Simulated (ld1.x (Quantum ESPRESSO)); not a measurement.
# Lu (Z = 71): PAW pseudisation with PBE, scalar-relativistic reference atom.

```json
{
  "Element": "lutetium",
  "Generator": "ld1.x (Quantum ESPRESSO) 7.5",
  "Type": "PAW",
  "Functional": "PBE",
  "Relativity": "scalar-relativistic",
  "Frozen core": "[Kr] 4d10",
  "Valence charge": "25",
  "Reference configuration": "4f14 5s2 5p6 5d0 6s0 6p0 (charge +3)",
  "Partial waves": "5s (bound): rcut 1.65, rcutus 1.90 bohr; 6s (bound, empty): rcut 1.65, rcutus 1.90 bohr; 5p (bound): rcut 1.90, rcutus 2.10 bohr; 6p (bound, empty): rcut 1.90, rcutus 2.10 bohr; 5d (bound, empty): rcut 2.40, rcutus 3.15 bohr; 5d channel at 0.2 Ry: rcut 2.40, rcutus 3.15 bohr; 4f (bound): rcut 0.50, rcutus 0.60 bohr; 4f channel at -0.6 Ry: rcut 0.50, rcutus 0.60 bohr",
  "Local potential": "all-electron potential smoothed inside 1.75 bohr (lloc = -1)",
  "Core correction": "Bessel-smoothed model core, default radius (core density twice the valence density)",
  "Augmentation charge": "GAUSS, radius 0.45 bohr"
}
```

All-electron outer shells of the reference configuration (PBE, scalar-relativistic, ld1.x):

```json
{"shell": "4p", "level (eV)": "-384.75", "outermost node (bohr)": "0.25", "outermost maximum (bohr)": "0.47"}
{"shell": "4d", "level (eV)": "-218.51", "outermost node (bohr)": "0.23", "outermost maximum (bohr)": "0.48"}
{"shell": "5s", "level (eV)": "-87.71", "outermost node (bohr)": "0.57", "outermost maximum (bohr)": "1.04"}
{"shell": "5p", "level (eV)": "-57.96", "outermost node (bohr)": "0.61", "outermost maximum (bohr)": "1.19"}
{"shell": "4f", "level (eV)": "-36.20", "outermost node (bohr)": "–", "outermost maximum (bohr)": "0.47"}
{"shell": "5d", "level (eV)": "-25.09", "outermost node (bohr)": "0.68", "outermost maximum (bohr)": "1.65"}
{"shell": "6s", "level (eV)": "-24.53", "outermost node (bohr)": "1.38", "outermost maximum (bohr)": "2.62"}
{"shell": "6p", "level (eV)": "-18.16", "outermost node (bohr)": "1.64", "outermost maximum (bohr)": "3.16"}
```

Results:

```json
{"Configuration tests": "test run stopped at test 3 of 7 (negative rho)", "Lowest eigenvalue of the overlap operator": "-0.06 (p channel); it is negative, so in a basis up to 400 Ry S is not positive definite and the file is unfit for use"}
```

The ghost test of this file was not conclusive. Its overlap operator is not positive definite in a basis up to 400 Ry (lowest eigenvalue p -0.06), so the file is unfit for use: the generalised eigenproblem breaks down once the basis is large enough, and its test numbers describe a broken file.

Generation and tests took about 4.1 s on one core of a shared server CPU.
